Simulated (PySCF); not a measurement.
In(H)3(MeCN) (C₂H₆InN), SMILES C(C)#N.[InH3] (of its parts, which are bonded in the computed structure), neutral, multiplicity 1.

Coordinates come from a B3LYP-D3(BJ)/def2-SVP optimisation. The structure was generated by enumeration; whether it is a known compound was not checked. The def2 effective core potentials stand for the cores of In; spin–orbit coupling is left out.

All values below come from PySCF with B3LYP-D3(BJ)/def2-SVP.

Frequencies are harmonic and unscaled.

A small imaginary wavenumber (i) marks a very flat motion, where grid noise or a shallow saddle decides the sign.

Modes within 1.5 cm⁻¹ of each other (mostly degenerate sets) share a row, with their intensities summed.

Computed normal modes with their intensities:
| mode | ν (cm⁻¹) | IR (km/mol) | Raman (Å⁴/amu) | depolarisation | moving atoms (share of kinetic energy) |
|---|---|---|---|---|---|
| 1 | 6i | 0.0 | 0.0 | – | H 100 % |
| 2–3 | 60 | 5.5 | 8.2 | 0.75 | N 56 %, C 23 %, H 19 % |
| 4 | 155 | 13.1 | 1.1 | 0.45 | C 44 %, In 26 %, N 24 % |
| 5–6 | 353 | 12.4 | 45.9 | 0.75 | H 72 %, C 27 % |
| 7–8 | 417 | 14.9 | 4.5 | 0.75 | H 41 %, C 31 %, N 28 % |
| 9–10 | 605 | 322.8 | 53.4 | 0.75 | H 99 % |
| 11 | 626 | 299.4 | 6.7 | 0.52 | H 98 % |
| 12 | 957 | 4.5 | 10.4 | 0.23 | C 54 %, N 28 %, H 17 % |
| 13–14 | 1040 | 10.7 | 0.7 | 0.75 | H 66 %, C 34 % |
| 15 | 1386 | 1.0 | 21.8 | 0.52 | H 78 %, C 22 % |
| 16–17 | 1437 | 27.0 | 30.3 | 0.75 | H 97 % |
| 18–19 | 1729 | 691.8 | 186.5 | 0.75 | H 99 % |
| 20 | 1745 | 22.1 | 322.2 | 0.05 | H 100 % |
| 21 | 2420 | 42.4 | 248.9 | 0.30 | C 61 %, N 39 % |
| 22 | 3049 | 0.0 | 207.1 | 0.02 | H 97 % |
| 23–24 | 3145 | 2.2 | 163.9 | 0.75 | H 90 %, C 10 % |
